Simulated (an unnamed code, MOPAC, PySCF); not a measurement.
Ligands exchanged one at a time, Ge OH-OCH3. Gas-phase values, no solvent. One relaxed conformer stands for each flexible species; it need not be the lowest. Strings in code marks are SMILES.

Quantity: redistribution energy (mixed species minus the weighted end members), in kJ/mol. Semi-empirical values (MOPAC) are differences of heats of formation.

Level 1: frozen-core MP2/cc-pVDZ // PBE0-D3(BJ)/def2-SVP (unnamed code)
Level 2: B3LYP/LANL2DZ // PBE0-D3(BJ)/def2-SVP (PySCF)
Level 3: AM1 // PBE0-D3(BJ)/def2-SVP (MOPAC)
Level 4: PM3 // PBE0-D3(BJ)/def2-SVP (MOPAC)

```csv
species,level 2,level 3,level 4
2 of 4 OH replaced by OCH3: `[OH][Ge]([O]C)([OH])[O]C`,-1.86,-0.05,-0.55
3 of 4 OH replaced by OCH3: `[O]([Ge]([O]C)([O]C)[OH])C`,-1.17,-0.04,-0.73
1 of 4 OH replaced by OCH3: `[O]([Ge]([OH])([OH])[OH])C`,-1.19,-0.19,-0.53
```

Problem. What does level 1 give for each?

Solution. 
- 2 of 4 OH replaced by OCH3: `[OH][Ge]([O]C)([OH])[O]C`: 0.08
- 3 of 4 OH replaced by OCH3: `[O]([Ge]([O]C)([O]C)[OH])C`: 0.06
- 1 of 4 OH replaced by OCH3: `[O]([Ge]([OH])([OH])[OH])C`: 0.17
